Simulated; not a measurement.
Which method gave which barrier?

Saddle point of CH4AlClO2, singlet (CH₄AlClO₂ ([CH3][O][Al]([OH])[Cl]) → CH₂AlClO ([Cl][Al]1[CH2][O]1) + H₂O (still joined by a long Al–O bond); bonds formed: Al1–C4, O2–H5; bonds broken: C4–H5; bonds weakened to dative contacts: Al1–O2), PBE0-D4/def2-TZVP structure:

| atom | x (Å) | y (Å) | z (Å) |
| --- | --- | --- | --- |
| Al1 | -0.3045 | -0.7037 | 0.6264 |
| O2 | -0.6212 | 1.1013 | 0.9682 |
| O3 | 1.2229 | -0.8865 | -0.0980 |
| C4 | 0.4295 | -0.1391 | -1.1069 |
| H5 | -0.3472 | 0.9950 | -0.1069 |
| Cl6 | -1.5399 | -1.9910 | 1.6824 |
| H7 | -0.0139 | 1.6524 | 1.4747 |
| H8 | 0.1865 | -0.7612 | -1.9721 |
| H9 | 0.9876 | 0.7327 | -1.4677 |

Program: an electronic-structure code. Basis: def2-TZVPP, with def2-QZVPP for the basis limit. Cores are frozen in the correlated methods. B3LYP uses VWN-RPA correlation. Extrapolation: Hartree–Fock as exp(−7.88 √X), correlation as X^−2.97. Four methods, as single points on the PBE0-D4 structures, gave these electronic barriers from the start structure: 289.0, 303.6, 328.2, 375.3 kJ/mol.

Problem. The methods were, in alphabetical order, B3LYP-D4, BHLYP-D4, BLYP-D4, HF. Which gave which? (A judgement: the text doesn't fix the answer.)

Solution. Computed: BLYP-D4 289.0; B3LYP-D4 303.6; BHLYP-D4 328.2; HF 375.3 kJ/mol. For comparison, CCSD(T) at an estimated basis limit (MP2 extrapolated from triple and quadruple zeta, plus CCSD(T) − MP2 in triple zeta) gives 301.7 kJ/mol.

No T1 diagnostic of these runs exceeds 0.014.

Labels in which every atom is bracketed show which atoms are joined, not bond orders.

For scale, one of the runs: CCSD(T)/def2-TZVPP, 233 basis functions, launched by `dft run in.yaml --threads 4 --pin off --events-out ev --progress --plain --max-ram 9574MiB`. Time: 2.5 min of wall clock on 4 CPU threads of an Intel Xeon; the host was shared. Peak host memory: 4.1 GiB.
